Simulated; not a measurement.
Am XXXIX, 57 electrons, occupied as [Kr] 4d10 4f11. Method: non-relativistic Kohn-Sham, LB94 model potential, spin-polarised, spherical densities, point nucleus; open shells are filled with parallel spins first (spin-orbit coupling, left out, can overturn this in heavy ions); relativity is left out, which matters for an element this heavy; computed with a radial shooting solver on a logarithmic mesh with Libxc functionals.

X-ray form factor f0, the Fourier transform of the density (f0(0) = 57):

| sin(theta)/lambda (1/angstrom) | f0 (electrons) |
|---|---|
| 0.05 | 56.927 |
| 0.1 | 56.709 |
| 0.15 | 56.349 |
| 0.2 | 55.851 |
| 0.25 | 55.219 |
| 0.3 | 54.460 |
| 0.4 | 52.596 |
| 0.5 | 50.334 |
| 0.6 | 47.762 |
| 0.8 | 42.057 |
| 1 | 36.198 |
| 1.25 | 29.515 |
| 1.5 | 24.117 |
| 2 | 17.348 |

The run behind this took 0.17 s (wall time) on one thread (processor not recorded).
